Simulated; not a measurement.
Q: All-electron atom: Pu V in [Rn] 5f4. Method: Dirac Kohn-Sham, PBE, spin-unpolarised, spherical densities, finite nucleus; open shells are shared between the two j in proportion to 2j + 1; Fermi nuclear charge, rms radius 5.8948 fm; computed with a radial shooting solver on a logarithmic mesh with Libxc functionals. Some entries of the table are withheld. Estimate them.

orbital     occ.  eigenvalue (eV)  <r> (bohr)  <1/r> (bohr^-1)
1s1/2          2        -121912.6     0.01323            127.3
2s1/2          2        -22991.89     0.05470            32.34
2p1/2          2        -22215.06     0.04413            32.34
2p3/2          4        -17954.37     0.05463            23.36
3s1/2          2        -5876.369      0.1425            11.75
3p1/2          2        -5516.615      0.1336            11.66
3p3/2          4        -4529.389      0.1525            9.287
3d3/2          4              (1)      0.1313            9.191
3d5/2          6              (2)      0.1369            8.722
4s1/2          2              (3)      0.3092            5.039
4p1/2          2        -1383.176         (4)            4.933
4p3/2          4        -1122.968         (5)            4.117
4d3/2          4        -859.8072      0.3398            3.939
4d5/2          6        -812.2567      0.3507            3.774
4f5/2          6        -466.1069      0.3379            3.516
4f7/2          8        -453.4804      0.3432            3.454
5s1/2          2        -379.2947      0.6398            2.252
5p1/2          2        -314.1584      0.6633            2.143
5p3/2          4        -250.7915      0.7419            1.839
5d3/2          4              (6)      0.8236              (7)
5d5/2          6              (8)      0.8508              (9)
6s1/2          2         -89.0936       1.382           0.9684
6p1/2          2         -69.3208       1.520           0.8707
6p3/2          4         -57.8991       1.719           0.7516
5f5/2    1.71429         -43.5267       1.216            1.077
5f7/2    2.28571         -42.2863       1.242            1.054

A: 
(1) 3d3/2 eigenvalue (eV): -3953.894
(2) 3d5/2 eigenvalue (eV): -3755.948
(3) 4s1/2 eigenvalue (eV): -1547.581
(4) 4p1/2 <r> (bohr): 0.3070
(5) 4p3/2 <r> (bohr): 0.3439
(6) 5d3/2 eigenvalue (eV): -154.7256
(7) 5d3/2 <1/r> (bohr^-1): 1.621
(8) 5d5/2 eigenvalue (eV): -145.2179
(9) 5d5/2 <1/r> (bohr^-1): 1.559

The run behind this took 0.19 s (wall time) on one thread (processor not recorded).
